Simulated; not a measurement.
Reactions of C$_{4}$H$_{11}$N, SMILES `CNC(C)C`.

Isolated molecules relaxed with PBE0-D4/def2-TZVP; ΔE leaves out vibrations. CCSD(T)/CBS is the MP2 limit (def2-TZVPP, def2-QZVPP) plus CCSD(T) − MP2 in def2-TZVPP, frozen cores. This one scheme is used for every species. Functionals use def2-TZVPP. No spin–orbit coupling; open shells (•) take unrestricted orbitals. Elements past krypton have def2 core potentials. For Cd outer-core shells are correlated without core-valence functions, which leaves a few kJ/mol of doubt a bond. Each species was taken in one conformer, which may not be the lowest.

```
                                                                     reaction  CCSD(T)/CBS(def2) (kJ/mol)
`CNC(C)C` + `[AlH2][B]([SiH3])[SiH3]` → `C[SiH2][B]([AlH2])[SiH3]` + `CC(C)N`                         -72
                                            `CNC(C)C` + H₂O → `CNC(C)O` + CH₄                           ?
                   `CNC(C)C` + `[NH2][Cd][OH]` → `CC(C)[O][Cd][NH2]` + CH₃NH₂                           ?
                             `CNC(C)C` → `[CH2]` (triplet) + ethylmethylamine                         443
       `CNC(C)C` + `C[S][AlH][Cl]` → `C[S][Al]([CH3])[Cl]` + ethylmethylamine                         -45
                                `CNC(C)C` + `N=C=C=O` → `CN=C=C=O` + `CC(C)N`                         -20
                                            `CNC(C)C` + H–F → `CNC(C)F` + CH₄                          -6
                                                 `CNC(C)C` → CH₃NH₂ + propene                          84
                                             `CNC(C)C` → `C[CH]C`• + `C[NH]`•                           ?
                                                  `CNC(C)C` → tert-butylamine                         -46
```

(1) Fill in the missing values. (An estimate is asked.)

Largest T1 diagnostic: 0.019, for `N=C=C=O`.

Results:

(1) Computed: `CNC(C)C` + H₂O → `CNC(C)O` + CH₄: +14.7 kJ/mol; `CNC(C)C` + `[NH2][Cd][OH]` → `CC(C)[O][Cd][NH2]` + CH₃NH₂: +17.0 kJ/mol; `CNC(C)C` → `C[CH]C`• + `C[NH]`•: +369.4 kJ/mol.

Wall-clock times of runs on species here (2 to 16 atoms): PBE0-D4/def2-TZVPP single point (22 runs), 0.15 to 13 s each on 2 to 4 threads, plus one NVIDIA H100 GPU for one of the runs; CCSD(T)/def2-TZVPP single point (22 runs), 0.25 s to 19 min each on 2 to 4 threads, plus one NVIDIA H100 GPU for 2 of the runs. They ran on various AMD EPYC and Arm Neoverse processors (where recorded). Some hosts and some GPUs were shared, so the times are rough. The program was a development build.
